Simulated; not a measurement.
Input (wB97X-V/def2-TZVP):

Input:
```yaml
crystal:
  periodic: [false, false, false]
  atoms:
    - {symbol: Nb, position_ang: [-0.00000000, -0.00000000, -0.27558383]}
    - {symbol: O, position_ang: [0.00000000, 0.00000000, 1.41236713]}
basis:
  gaussian:
    orbitals: def2-TZVP
hamiltonian:
  xc: {name: wB97X-V}
magnetization: {spin_polarized: true, initial_magnetization: 3}
relax: {f_tol: 0.003, max_steps: 100}
```

End of the output:

```
reference -3595.09469863 eV, -132.1172933320 hartree; 12, 9 occupied and 59, 62 virtual orbitals, 493 factors
relax step   3: F+E_penalty+E_count = -3595.09469784 eV  Δ(F+E_penalty+E_count) = -1.587e-4 eV  max|allowed force component| = 2.078e-3 eV/Å  Δτ_max = 0.0012 Å  (61 SCF iters, accepted)
integrals: 0.03 GiB planned
493 factors; their error is unknown
integrals: 0.06 GiB planned
126 factors; integrals over basis functions are off by at most 2.2e-5 eV
mean field: 0.33 GiB planned
mean field evaluation 64: about -3595.0947 eV, gradient 5.5e-3 eV
mean field -3595.09469784 eV, -132.1172933031 hartree, gradient 2.1e-5 eV, S^2 3.762808; 6 other end points of the search recorded, 0 dependent functions left out
the calculation of the forces begins
reference -3595.09469863 eV, -132.1172933320 hartree; 12, 9 occupied and 59, 62 virtual orbitals, 493 factors
Total energy: -3595.09469863 eV, -132.1172933320 hartree
Atom 0 at    -0.000000    -0.000000    -0.267905 Å, force    -0.000000     0.000000    -0.002078 eV/Å
Atom 1 at     0.000000     0.000000     1.404689 Å, force    -0.000000     0.000000     0.002078 eV/Å
Dipole moment:    -0.000000     0.000000    -0.766349 e Å
```

The spin state was set by rule; other spins were not relaxed.
